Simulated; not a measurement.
A geometry relaxed with B3LYP-D3(BJ)/def2-TZVP, charge 0, multiplicity 1:

```xyz
10

C      1.3773     0.0480    -0.2139
N      0.2676    -0.3705    -1.0499
C     -0.8967    -0.3279    -0.5472
N     -1.2553     0.0400     0.7298
H      1.2755     1.0877     0.1309
H      2.3033    -0.0169    -0.7833
H      1.4859    -0.5863     0.6761
H     -1.7397    -0.6486    -1.1577
H     -2.2235     0.2362     0.9140
H     -0.5943     0.5383     1.3012
```

Problem. Write the SMILES and the bond lengths and angles.

Solution. `C/N=C\N`
Bonds (Å): C1–N2 1.451, C1–H5 1.100, C1–H6 1.089, C1–H7 1.098, N2–C3 1.269, C3–N4 1.376, C3–H8 1.089, N4–H9 1.005, N4–H10 1.006. Angles (°): N2–C1–H5 112.5, N2–C1–H6 109.4, N2–C1–H7 112.1, H5–C1–H6 107.4, H5–C1–H7 107.5, H6–C1–H7 107.8, C1–N2–C3 117.6, N2–C3–N4 128.0, N2–C3–H8 118.6, N4–C3–H8 113.4, C3–N4–H9 118.2, C3–N4–H10 119.2, H9–N4–H10 115.6.
